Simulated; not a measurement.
The same substitution along the group B, Al, In.

Calculated with an electronic-structure code (gas phase, PBE0-D4/def2-TZVP geometries, no zero-point term in ΔE). CBS: MP2 limit from def2 TZ/QZ plus the TZ coupled-cluster correction, frozen cores. This one scheme is used for every species. Functionals use def2-TZVPP. B3LYP here is the variant with VWN-RPA as its local correlation; programs differ in this. Elements past krypton have def2 core potentials. For In, Mg outer-core shells are correlated without core-valence functions, which leaves a few kJ/mol of doubt a bond. One conformer a species, not always the lowest.

```json
{"reaction": "`BOC(C)C` + `[OH][MgH]` → `CC(C)[O][MgH]` + `BO`", "ωB97M-V (kJ/mol)": "9", "B3LYP-D4 (kJ/mol)": "8", "RPA@PBE/def2-TZVPP (kJ/mol)": "5", "HF/CBS(def2) (kJ/mol)": "6"}
{"reaction": "`CC(C)[O][AlH2]` + `[OH][MgH]` → `CC(C)[O][MgH]` + `[OH][AlH2]`", "ωB97M-V (kJ/mol)": "-3", "B3LYP-D4 (kJ/mol)": "-3", "RPA@PBE/def2-TZVPP (kJ/mol)": "-9", "HF/CBS(def2) (kJ/mol)": "-6"}
{"reaction": "`CC(C)[O][InH2]` + `[OH][MgH]` → `CC(C)[O][MgH]` + `[OH][InH2]`", "ωB97M-V (kJ/mol)": "-1", "B3LYP-D4 (kJ/mol)": "-1", "RPA@PBE/def2-TZVPP (kJ/mol)": "-3", "HF/CBS(def2) (kJ/mol)": "-6"}
```

(1) Give the CCSD(T)/CBS values in the same order. (An estimate is asked.)

Largest T1 diagnostic: 0.017, for `[OH][InH2]`.

Results:

(1) The program gave: 8, -6, -1 kJ/mol.

Wall-clock times of runs on species here: PBE0-D4/def2-TZVP vibrational analysis (8 runs), 4.2 s to 4.1 min each. They ran on 2 to 4 threads of various AMD EPYC and Arm Neoverse processors (where recorded), plus one NVIDIA H100 GPU for one of the runs. Some shared hosts and GPUs; development build.
